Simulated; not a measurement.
```yaml
crystal:
  periodic: [false, false, false]
  atoms:
    - {symbol: B, position_ang: [-0.513929, -0.623854, 4.322970]}
    - {symbol: C, position_ang: [1.596400, -2.438180, 2.853119]}
    - {symbol: N, position_ang: [3.432237, -3.066026, 0.874979]}
    - {symbol: Al, position_ang: [2.463300, 0.927818, -0.251547]}
    - {symbol: Si, position_ang: [-1.414361, 1.121858, -4.003034]}
    - {symbol: O, position_ang: [-4.386023, 2.862553, -2.774292]}
    - {symbol: H, position_ang: [0.249459, 0.848279, 6.360327]}
    - {symbol: H, position_ang: [-3.041106, -0.911733, 3.632854]}
    - {symbol: H, position_ang: [4.467286, -5.040829, 0.765187]}
    - {symbol: H, position_ang: [4.965214, 3.135044, 0.735781]}
    - {symbol: H, position_ang: [-2.170840, -1.952413, -4.919157]}
    - {symbol: H, position_ang: [-0.566266, 2.733324, -6.723518]}
    - {symbol: H, position_ang: [-5.036266, 2.327822, -0.840891]}
basis:
  gaussian: {orbitals: def2-TZVPP}
hamiltonian: {xc: {name: revPBE0}}
output: {forces: true}
```

```sh
$ dft run in.yaml --threads 4 --pin off --events-out ev --progress --plain --max-ram 10444MiB
```

Output, abridged:

```
Functional definition: revPBE0
1659 factors; their error is unknown
mean field evaluation 1: about -19711.9936 eV, gradient 1.3e2 eV
mean field evaluation 2: about -18799.2769 eV, gradient 2.8e2 eV
mean field evaluation 4: about -19431.3365 eV, gradient 1.8e2 eV
mean field evaluation 8: about -19782.1523 eV, gradient 5.6e0 eV
mean field evaluation 16: about -19782.8860 eV, gradient 2.6e-2 eV
mean field evaluation 32: about -19782.8860 eV, gradient 3.0e-5 eV
mean field -19782.88603652 eV, -727.0076525202 hartree, gradient 6.0e-6 eV, S^2 0.000000; 10 other end points of the search recorded, 0 dependent functions left out
reference -19782.88612617 eV, -727.0076558149 hartree; 30, 30 occupied and 276, 276 virtual orbitals, 1659 factors
Total energy: -19782.88612617 eV, -727.0076558149 hartree
Atom 0 at    -0.513929    -0.623854     4.322970 Å, force    -0.531326     0.430167     0.390771 eV/Å
Atom 1 at     1.596400    -2.438180     2.853119 Å, force     1.025288    -0.447969    -1.087730 eV/Å
Atom 2 at     3.432237    -3.066026     0.874979 Å, force    -0.146185    -1.369049     1.038795 eV/Å
Atom 3 at     2.463300     0.927818    -0.251547 Å, force     0.642653     0.391316     0.333719 eV/Å
Atom 4 at    -1.414361     1.121858    -4.003034 Å, force    -0.662140    -0.170750    -1.185389 eV/Å
Atom 5 at    -4.386023     2.862553    -2.774292 Å, force    -0.335701    -1.146357     2.677622 eV/Å
Atom 6 at     0.249459     0.848279     6.360327 Å, force    -0.404611    -0.864848    -1.157497 eV/Å
Atom 7 at    -3.041106    -0.911733     3.632854 Å, force     1.406365     0.124055     0.368923 eV/Å
Atom 8 at     4.467286    -5.040829     0.765187 Å, force    -1.385370     2.309035     0.357310 eV/Å
Atom 9 at     4.965214     3.135044     0.735781 Å, force    -0.629161    -0.554550    -0.257175 eV/Å
Atom 10 at    -2.170840    -1.952413    -4.919157 Å, force     0.312270     1.210349     0.357889 eV/Å
Atom 11 at    -0.566266     2.733324    -6.723518 Å, force    -0.339565    -0.678939     1.125819 eV/Å
Atom 12 at    -5.036266     2.327822    -0.840891 Å, force     1.047482     0.767540    -2.963056 eV/Å
Dipole moment:     1.230844    -0.447466     0.630994 e Å
```

Task: Something in this input is off. What?

Result: The geometry is stretched to more than twice its size. The run converged. The result belongs to that input, not to the molecule as meant.
